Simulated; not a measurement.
Reactions of `[Cl][Au]`.

Calculated with an electronic-structure code (gas phase, PBE0-D4/def2-TZVP geometries, no zero-point term in ΔE). CCSD(T)/CBS is the MP2 limit (def2-TZVPP, def2-QZVPP) plus CCSD(T) − MP2 in def2-TZVPP, frozen cores. This one scheme is used for every species, atoms too. Functionals use def2-TZVPP. No spin–orbit coupling; open shells (•) take unrestricted orbitals. Spin–orbit coupling would lower the free atoms: a little for Cl. Elements past krypton have def2 core potentials. For Au outer-core shells are correlated without core-valence functions, so the limit isn't a true one: a few kJ/mol of doubt a bond, and 10 to 20 or more in all where bonds break to atoms.

```
                                reaction  CCSD(T)/CBS(def2) (kcal/mol)
   `[Cl][Au]` + CH₃OH → `C[O][Au]` + HCl                          30.8
                  `[Cl][Au]` → Au• + Cl•                             ?
`[Cl][Au]` + `CNC` → `C[N](C)[Au]` + HCl                          20.7
   `[Cl][Au]` + CH₃SH → `C[S][Au]` + HCl                          -5.8
     `[Cl][Au]` + H₂S → `[SH][Au]` + HCl                          -5.9
     `[Cl][Au]` + H₂O → `[OH][Au]` + HCl                          31.4
      `[Cl][Au]` + H–F → `[F][Au]` + HCl                             ?
```

**Question.** Fill in the missing values. (Best estimate.)

**Answer.** The calculation gave: `[Cl][Au]` → Au• + Cl•: +70.1 kcal/mol; `[Cl][Au]` + H–F → `[F][Au]` + HCl: +34.3 kcal/mol.

Largest T1 diagnostic: 0.033, for `C[O][Au]`, so its coupled-cluster energy is less sure.

Wall times of runs on species here (2 to 10 atoms): PBE0-D4/def2-TZVPP single point (14 runs), 0.15 to 2.7 s each; MP2/def2-QZVPP single point (4 runs), 9 to 22 s each. They ran on 2 to 4 threads of various AMD EPYC, Arm Neoverse and Intel Xeon processors (where recorded). Some hosts were shared with other jobs. The program was a development build.
